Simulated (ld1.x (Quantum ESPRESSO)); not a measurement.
## Pseudopotential generation for Th (Z = 90): TM, PBE, fully relativistic.

| Property | Result |
| --- | --- |
| Element | Th (Z = 90) |
| Generator | ld1.x (Quantum ESPRESSO) 7.5 |
| Type | norm-conserving Troullier–Martins (Kleinman–Bylander form) |
| Functional | PBE |
| Relativity | fully relativistic |
| Frozen core | [Xe] 4f14 5d10 6s2 |
| Valence charge | 10 |
| Reference configuration | 5f0 6p6 6d2 7s1.5 7p0.5 |
| Partial waves | 7s (bound): rc 3.45 bohr; 6p (bound): rc 2.15 bohr; 6d (bound): rc 3.84 bohr; 5f (bound, empty): rc 1.80 bohr |
| Local potential | all-electron potential smoothed inside 3.35 bohr (lloc = -2) |
| Core correction | none |

Open shells are filled in proportion to 2j + 1 (rel_dist='average').

Occupied shells without a wave of their own: 7p. They enter only through the test configuration that unscreens the potential.

Poles of the logarithmic derivatives, all-electron (AE) and pseudo (PS). s: poles at -3.4, 0.4, 4.2 (AE) and 0.2, 0.7, 3.9 (PS) Ry. p1/2: poles at -2.2, 1.0 (AE) and -2.2, 1.2 (PS) Ry. p3/2: poles at -1.6, 1.4 (AE) and -1.6, 1.6 (PS) Ry. d3/2: poles at -0.0, 2.8 (AE) and -0.0, 2.9 (PS) Ry. d5/2: poles at 0.0, 2.9 (AE) and 0.0, 3.0 (PS) Ry. f5/2: poles at -0.3, 1.8 (AE) and -0.3, 2.2 (PS) Ry. f7/2: poles at -0.3, 1.9 (AE) and -0.3, 2.3 (PS) Ry. Test radius 4.13 bohr.

- Ghost test: no extra level below or beside the all-electron valence levels (s, p1/2, p3/2, d3/2, d5/2, f5/2, f7/2 tested) (spherical-Bessel basis up to 400 Ry, 20 bohr box)
- Largest excitation error: +402 meV (all-electron minus pseudo) for 5f0 6p6 6d0 7s0 7p0, out of 7 test configurations

The calculation behind this took 4.3 s (wall time) on one thread (processor not recorded).
